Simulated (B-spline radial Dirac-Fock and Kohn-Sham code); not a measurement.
## Scattering functions of Am

System: atomic americium, configuration [Rn] 5f9 (not the ground configuration).

Input file task.json (cfg lists n, l and occupation; rrms is the nuclear radius in fm):

```json
{"items": [{
  "Z": 95,
  "q": 0,
  "cfg": [[1, 0, 2], [2, 0, 2], [2, 1, 6], [3, 0, 2], [3, 1, 6], [3, 2, 10], [4, 0, 2], [4, 1, 6], [4, 2, 10], [4, 3, 14], [5, 0, 2], [5, 1, 6], [5, 2, 10], [5, 3, 9], [6, 0, 2], [6, 1, 6]],
  "A": 243,
  "rrms": 5.9048,
  "do": ["scatter"],
  "s": [0.0, 0.05, 0.1, 0.15, 0.2, 0.25, 0.3, 0.35, 0.4, 0.45, 0.5, 0.6, 0.7, 0.8, 0.9, 1.0, 1.1, 1.2, 1.4, 1.6, 1.8, 2.0, 2.5, 3.0, 3.5, 4.0, 5.0, 6.0],
  "pz": [0, 0.1, 0.14, 0.18, 0.25, 0.34, 0.46, 0.63, 0.85, 1.2, 1.6, 2.1, 2.9, 3.9, 5.3, 7.2, 9.8, 13.0, 18.0, 24.0, 33.0],
  "hv_scatter": [1000, 5000, 8047.8, 17479.3, 20000, 50000, 200000, 500000]
}]}
```

Launch: `python xray_run.py task.json out`

Calculated with a radial finite-basis atomic code, using configuration-average Dirac-Fock orbitals. f₀ is the Fourier transform of the spherical electron density, S the Waller-Hartree incoherent function, and s = sin θ/λ. The electron scattering factor follows from the Mott-Bethe formula f_e = 0.023934 Å⁻¹·(Z − f₀)/s².

```tsv
s (Å⁻¹)	f₀	S	f_e (Å)
0	95.000	0.000	–
0.05	93.359	2.274	15.713
0.1	89.897	5.910	12.213
0.15	85.418	9.439	10.193
0.2	80.532	12.516	8.657
0.25	75.707	15.302	7.388
0.3	71.204	17.975	6.328
0.35	67.118	20.555	5.447
0.4	63.445	23.000	4.720
0.45	60.134	25.291	4.121
0.5	57.128	27.443	3.626
0.6	51.838	31.440	2.870
0.7	47.302	35.122	2.330
0.8	43.374	38.528	1.931
0.9	39.954	41.686	1.627
1	36.951	44.605	1.389
1.1	34.279	47.265	1.201
1.2	31.864	49.650	1.049
1.4	27.615	53.668	0.823
1.6	24.007	56.976	0.664
1.8	21.015	59.882	0.547
2	18.634	62.542	0.457
2.5	14.858	68.410	0.307
3	12.732	73.168	0.219
3.5	11.005	76.780	0.164
4	9.371	79.484	0.128
5	6.796	83.294	0.084
6	5.387	85.933	0.060
```

f₀ starts at the number of electrons, 95, and has fallen to half at s ≈ 0.70 Å⁻¹. The sum of ⟨r²⟩ over the electrons is 113.2 bohr². It fixes the forward electron scattering factor, f_e(0) = (a₀/3)Σ⟨r²⟩ = 19.961 Å.
